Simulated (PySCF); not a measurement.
furan-2-ylsilane (C4H6OSi), SMILES [SiH3]c1occc1. Heavy atoms are numbered as in [SiH3:1][c:2]1[cH:3][cH:4][cH:5][o:6]1. Hydrogens are named by the atom that carries them.

Coordinates come from a ωB97X-D3(BJ)/def2-SVP optimisation.

Level of theory: M06-2X/def2-TZVP (PySCF).

ESP charges are fitted to the potential on shells at 1.4 to 2.0 van der Waals radii. Atomic charges (e), one atom of each kind:

```json
[
 {"atom": "Si1 (SiH3)", "meta-Löwdin": "0.51", "Mulliken": "0.23", "IAO": "0.66", "ESP fit": "0.02"},
 {"atom": "C2", "meta-Löwdin": "-0.08", "Mulliken": "0.00", "IAO": "-0.13", "ESP fit": "0.15"},
 {"atom": "C3 (CH)", "meta-Löwdin": "-0.17", "Mulliken": "-0.19", "IAO": "-0.20", "ESP fit": "-0.21"},
 {"atom": "C4 (CH)", "meta-Löwdin": "-0.19", "Mulliken": "-0.21", "IAO": "-0.23", "ESP fit": "-0.28"},
 {"atom": "C5 (CH)", "meta-Löwdin": "0.06", "Mulliken": "0.01", "IAO": "0.03", "ESP fit": "-0.07"},
 {"atom": "O6", "meta-Löwdin": "-0.25", "Mulliken": "-0.23", "IAO": "-0.25", "ESP fit": "-0.14"},
 {"atom": "H on Si1", "meta-Löwdin": "-0.09", "Mulliken": "-0.02", "IAO": "-0.13", "ESP fit": "0.00"},
 {"atom": "H on C3", "meta-Löwdin": "0.13", "Mulliken": "0.16", "IAO": "0.16", "ESP fit": "0.17"},
 {"atom": "H on C4", "meta-Löwdin": "0.13", "Mulliken": "0.15", "IAO": "0.16", "ESP fit": "0.20"},
 {"atom": "H on C5", "meta-Löwdin": "0.14", "Mulliken": "0.16", "IAO": "0.17", "ESP fit": "0.18"}
]
```

Computed Mayer and Wiberg (Löwdin basis) orders of the bonds:
```tsv
bond	Mayer	Wiberg
Si1–C2	0.98	1.12
C2–C3	1.62	1.74
C3–C4	1.25	1.40
C4–C5	1.69	1.81
C2–O6	1.04	1.49
C5–O6	1.11	1.58
```
